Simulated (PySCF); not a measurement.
Several orderings of computed values.

All species are isolated and taken at one optimised geometry, non-relativistic unless stated; the electronic structure was computed with PySCF and density fitting.

Dipoles, sizes and rotational constants follow the conformer. The torsions of the flexible species, by atom-mapped SMILES:
- `[CH3:1][C:2]#[C:3][Si@@H:4]([F:5])[C@H:6]([CH3:7])[CH2:8][CH3:9]`: C3–Si4–C6–C7 64°, Si4–C6–C8–C9 -169°
- `[CH3:1][NH:2][CH2:3][SiH2:4][c:5]1[cH:6][cH:7][cH:8][cH:9][n:10]1`: C1–N2–C3–Si4 -179°, N2–C3–Si4–C5 -179°, C3–Si4–C5–C6 143°
- `[CH3:1]/[C:2](=[C:3](/[SiH3:4])[CH2:5][F:6])[CH:7]1[CH2:8][CH2:9]1`: C2–C3–C5–F6 163°, C1–C2–C7–C8 43°
- `[CH3:1][CH2:2][NH:3][SiH2:4][c:5]1[cH:6][cH:7][cH:8][cH:9][n:10]1`: C1–C2–N3–Si4 -82°, C2–N3–Si4–C5 -179°, N3–Si4–C5–C6 72°
- `[F:1][C@@H:2]1[CH:3]=[C:4]1[SiH:5]([Cl:6])[Cl:7]`: C3–C4–Si5–Cl6 -4°
- `[CH:1]#[C:2][Si@H:3]([F:4])[CH:5]([Cl:6])[Cl:7]`: C2–Si3–C5–Cl6 -59°
- `[CH:1]#[C:2][CH2:3][C@H:4]([CH2:5][CH2:6][C:7]#[N:8])[NH:9][SiH3:10]`: C2–C3–C4–C5 -64°, C3–C4–C5–C6 173°, C4–C5–C6–C7 -67°, C3–C4–N9–Si10 -93°
- `[CH2:1]=[CH:2][Si@@H:3]1[CH2:4][CH2:5][C@@H:6]1[C@@H:7]([CH3:8])[F:9]`: C1–C2–Si3–C4 -135°, C5–C6–C7–C8 -176°
- `[H]/[C:1]=[CH:2]\[O:3][CH2:4][CH2:5][SH:6]`: C1–C2–O3–C4 1°, C2–O3–C4–C5 177°, O3–C4–C5–S6 -69°, H–S6–C5–C4 -62°

Problem. Rank by HOMO–LUMO gap, highest first (PBE0/pcSseg-1 at GFN2-xTB geometries).
A. `CNC[SiH2]c1ccccn1`
B. `CC#C[Si@@H](F)[C@H](C)CC`
C. `C/C(=C(/[SiH3])CF)C1CC1`
D. `CCN[SiH2]c1ccccn1`

Solution. B (7.54 eV), C (6.49 eV), D (5.74 eV), A (5.22 eV).

Problem. Rank by electronic spatial extent ⟨r²⟩ about the centre of nuclear charge, highest first (B3LYP/def2-SVPD at GFN2-xTB geometries).
A. `C#C[Si@H](F)C(Cl)Cl`
B. `F[C@@H]1C=C1[SiH](Cl)Cl`
C. `CC#C[Si](F)(Cl)Cl`
D. `FC(Cl)(Cl)C#C[SiH3]`

Solution. D (1790 bohr²), C (1577 bohr²), B (1534 bohr²), A (1427 bohr²).

Problem. Rank by HOMO energy, lowest first (PBE0/pcSseg-1 at GFN2-xTB geometries).
A. `C#CC[C@H](CCC#N)N[SiH3]`
B. `C=C[Si@@H]1CC[C@@H]1[C@@H](C)F`
C. `CNC[SiH2]c1ccccn1`
D. `CC#C[Si@@H](F)[C@H](C)CC`
E. `FC/C(=C(/C1CC1)C)[SiH3]`
F. `F[C@H](Cl)C#C[SiH2]Cl`

Solution. F (-8.68 eV), D (-7.69 eV), B (-7.43 eV), A (-7.16 eV), E (-6.70 eV), C (-6.21 eV).

Problem. By how much do the two ends of that ranking differ?

Solution. By 2.47 eV, between `CNC[SiH2]c1ccccn1` and `F[C@H](Cl)C#C[SiH2]Cl`.

Problem. Rank by smallest rotational constant, highest first (GFN2-xTB).
A. `C/C(=C(/[SiH3])CF)C1CC1`
B. `C#CC[C@H](CCC#N)N[SiH3]`
C. `[Si@@H]1([C@@H]([C@@H](C)F)CC1)C=C`
D. `CC#C[Si](F)(Cl)Cl`
E. `[H]/[C]=C\OCCS` [radical]
F. `CNC[SiH2]c1ccccn1`

Solution. E (1.231 GHz), C (0.861 GHz), D (0.744 GHz), A (0.640 GHz), B (0.577 GHz), F (0.443 GHz).

Problem. Give the two extremes of that set in cm⁻¹.

Solution. `CNC[SiH2]c1ccccn1`: 0.0148 cm⁻¹; `[H]/[C]=C\OCCS` [doublet state]: 0.0411 cm⁻¹.

Problem. Rank by dipole moment, lowest first (PBE0/pcSseg-1 at GFN2-xTB geometries).
A. `F[C@H](Cl)C#C[SiH2]Cl`
B. `C=C[Si@@H]1CC[C@@H]1[C@@H](C)F`
C. `C([SiH2]c1ncccc1)NC`
D. `CC#C[Si@@H](F)[C@H](C)CC`
E. `C/C(=C(/[SiH3])CF)C1CC1`

Solution. A (1.05 D), B (1.29 D), C (1.78 D), D (2.68 D), E (2.89 D).

Problem. By how much do the two ends of that ranking differ?

Solution. By 1.84 D, between `C/C(=C(/[SiH3])CF)C1CC1` and `F[C@H](Cl)C#C[SiH2]Cl`.

Time and hardware: 12 timed runs behind this (inputs of 10 to 22 atoms) needed 31 s to 2.1 min of wall time each (median 74 s), on one thread of various Arm Neoverse processors. Of these: TDDFT B3LYP/def2-SVPD (4 runs, 10 atoms), 31 to 38 s each; PBE0/pcSseg-1 NMR shielding (7 runs, 10 to 22 atoms), 31 s to 2.1 min each. The times give a sense of scale, and aren't a controlled comparison. The hosts were shared, so the times are rough.
